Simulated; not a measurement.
Someone proposes this structure and relaxes it. Ga(Et)2 (intended: SMILES C[CH2][Ga][CH2]C), every atom displaced at random, sigma 0.20 A.

```xyz
15

Ga     0.2177     1.2780     0.7290
C      1.7415    -1.0778     0.8943
C      1.2352    -2.0297     0.2553
H      1.9298    -0.9912     1.9179
H      2.4893    -0.4714     0.6736
H      0.8111    -1.9199    -0.4084
H      0.3484    -2.2441     1.1212
H      1.8973    -2.8515     0.7311
C     -1.3411     0.7200    -0.3561
C     -1.2556     2.1097    -0.7992
H     -2.2503     0.6227     0.3306
H     -1.0546    -0.2132    -1.0535
H     -0.7652     2.3682    -1.7676
H     -1.4559     2.7284    -0.0891
H     -2.5476     1.9720    -2.1790
```
Charge 0, spin multiplicity 2.

Q: Describe the outcome of relaxing it with PBE0/def2-TZVP, unrestricted as run.

A: After 21 energy evaluations the energy has fallen by 265.4 kcal/mol and the intended bonds are there. Against the start: No longer counted as bonds: Ga1–C10 (2.28 → 3.03 Å). Newly counted as bonds: Ga1–C2 (2.81 → 2.01 Å), C10–H15 (1.90 → 1.10 Å). The end point (C1): minimum.

Final geometry:
```xyz
15

Ga     0.7839     0.9198     0.3853
C      1.7013    -0.7594     1.0143
C      1.0486    -2.0550     0.5456
H      1.7235    -0.7022     2.1091
H      2.7475    -0.7031     0.6976
H      1.0426    -2.1365    -0.5448
H      0.0093    -2.1306     0.8768
H      1.5735    -2.9372     0.9293
C     -1.0084     0.7861    -0.5202
C     -1.6497     2.0821    -0.9899
H     -1.6550     0.2606     0.1948
H     -0.8633     0.0891    -1.3558
H     -1.0199     2.6027    -1.7160
H     -1.8136     2.7741    -0.1597
H     -2.6205     1.9097    -1.4662
```

At the end point <S²> = 0.75. Bonds are judged by distance (1.2 times the sum of covalent radii, 1.32 for bridging hydrogen, 1.5 where pieces are held stiffly; atoms across a flat four-ring of two O, N, S or halogen bridges, and doubly bridged s-block atoms, are not joined).
